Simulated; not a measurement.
One change: `CC[N](C)[AlH2]` becomes `C[SiH2][N](C)[AlH2]`.

PBE0-D4/def2-TZVP geometries, multiplicity 1. Each molecule was computed in one conformer, which needn't be the lowest.

```csv
property,`CC[N](C)[AlH2]`
HOMO energy (ωB97M-V/def2-TZVPP) / eV,-8.75
LUMO energy (B3LYP/def2-TZVPP) / eV,-0.93
HOMO–LUMO gap (PBE/def2-TZVPP) / eV,3.82
HOMO–LUMO gap (PBE0/def2-TZVPP) / eV,5.74
size of the dipole moment (PBE/def2-TZVPP) / D,1.39
HOMO–LUMO gap (ωB97M-V/def2-TZVPP) / eV,9.59
```

Question: Give the same properties after the change, and the shifts. (Estimate.)

Answer: Computed: 
```
                                      property  `C[SiH2][N](C)[AlH2]`  shift
         HOMO energy (ωB97M-V/def2-TZVPP) / eV                  -9.37  -0.62
           LUMO energy (B3LYP/def2-TZVPP) / eV                  -1.10  -0.17
           HOMO–LUMO gap (PBE/def2-TZVPP) / eV                   4.23   0.41
          HOMO–LUMO gap (PBE0/def2-TZVPP) / eV                   6.20   0.46
size of the dipole moment (PBE/def2-TZVPP) / D                   1.29  -0.10
       HOMO–LUMO gap (ωB97M-V/def2-TZVPP) / eV                  10.04   0.45
```

With PBE0 the HOMO falls by 0.62 eV and the LUMO falls by 0.16 eV, so the gap widens by about 0.46 eV. PBE moves the HOMO by -0.58 eV and ωB97M-V by -0.62 eV. Dipoles are sizes alone; their direction can turn.

B3LYP here is the variant with VWN-RPA as its local correlation; programs differ in this.

Positive LUMOs are unbound, so they and the gaps depend on the basis.

Wall-clock times of runs on species here (15 atoms): PBE0-D4/def2-TZVPP single point (2 runs), 2.8 to 4.1 s each; B97M-V/def2-TZVPP single point, 7.5 s; wB97M-V/def2-TZVPP single point (2 runs), 9.5 to 16 s each; PBE0-D4/def2-TZVP relaxation (2 runs), 28 to 36 s each; PBE0-D4/def2-TZVP vibrational analysis, 3 min. They ran on 4 threads of Arm Neoverse V2 (where recorded). Some hosts were shared, so the times are rough. The program was a development build.
